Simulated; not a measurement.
Task: Charge is removed step by step from the 4s1/2 level of Ca, starting from [Ar] 4s2. Calculated with a radial shooting solver on a logarithmic mesh with Libxc functionals: Dirac Kohn-Sham, PBEsol, spin-unpolarised, spherical densities, finite nucleus; Fermi nuclear charge, rms radius 3.4776 fm. At the starting occupation the eigenvalue is -3.765 eV. Estimate the energy to remove one whole electron from this level, the eigenvalue at the end, and how far E(n) bends from a straight line.

Result: Delta-SCF 6.305 eV; final eigenvalue -8.942 eV; the deviation from the straight line is -0.649 eV at 0.5 electron removed, the largest on the grid computed. Slater's transition state (half an electron removed) gives 6.281 eV. Integrating minus the eigenvalue over the occupation (Janak's theorem) gives 6.305 eV. The mean slope of the eigenvalue, de/dn, is 5.18 eV per electron. Ionisation energy of Ca in the NIST Atomic Spectra Database: 6.113 eV (measured).

Beside tabulated values, note that spin-unpolarised runs miss the spin-polarisation part of the exchange energy of open shells.

Run times: 11 timed runs behind this took 0.09 to 0.1 s of wall time each (median 0.09 s), on one thread (processor not recorded).
